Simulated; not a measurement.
The gradient vanishes at this geometry of NH4.

```xyz
5

N      0.0000     0.0000     0.0000
H      1.2588     0.0000     0.0000
H      0.0000     1.0066     0.0000
H     -1.2588     0.0000     0.0000
H      0.0000    -1.0066     0.0000
```
Charge 0, spin multiplicity 2.

Question: Minimum or saddle, according to PBE-D3(BJ)/def2-TZVP, unrestricted?

Answer: Saddle of order 3, 1976i, 1681i, 51i cm⁻¹. Harmonic wavenumbers (cm⁻¹): 1976i, 1681i, 51i, 1168, 1312, 1659 (the lowest ones). The lowest imaginary mode moves mainly H2, H4, H3, H5. Stepping along the imaginary modes and relaxing lowers the energy by 57.6 kcal/mol: it ends as a complex of H3N + H (closest contact N1···H4 2.3 Å), SMILES N.[H], and the point group is then C3v (minimum). The finite-difference Hessian keeps the D3 coordination weights fixed. At the final point <S²> = 0.75. At the end point: Which piece holds the spin is not read from the run.
